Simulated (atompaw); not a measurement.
Ac: PAW (atompaw) pseudisation with PBEsol, scalar-relativistic reference atom.

atompaw 4.2.0.5 input, output lines left out:

```
Ac 89
GGA-PBESOL scalarrelativistic loggrid 2001 logderivrange -4 5 226
7 7 6 5 0 0
7 0 1.75
7 1 0
6 2 1
5 3 0
0 0 0
c
c
c
c
c
c
v
c
c
c
c
v
v
c
c
c
v
c
v
3
3.00 2.80 2.50 1.90
y
1.3
n
n
y
0.6
n
y
1.95
n
custom rrkj gramschmidtortho besselshape
4 0 troulliermartins
3.00
3.00
2.40
3.00
3.00
3.00
3.00
1.60
```

All-electron outer shells of the reference configuration (PBEsol, scalar-relativistic, ld1.x):

```csv
shell,level (eV),outermost node (bohr),outermost maximum (bohr)
5d,-81.45,0.45,0.86
6s,-42.00,0.83,1.45
6p,-21.49,0.95,1.75
7s,-5.11,1.90,3.71
6d,-3.50,1.17,2.65
7p,-2.10,2.39,5.01
5f,-1.31,0.47,1.27
```

(1) Is a potential produced?

## Answers

(1) No. atompaw 4.2.0.5 stopped with "atompaw: The overlap operator has at least one negative eigenvalue!": the overlap operator built from these waves and projectors is not positive definite.

Run time: the atompaw run behind this lasted 10 s of wall time on one thread (processor not recorded).
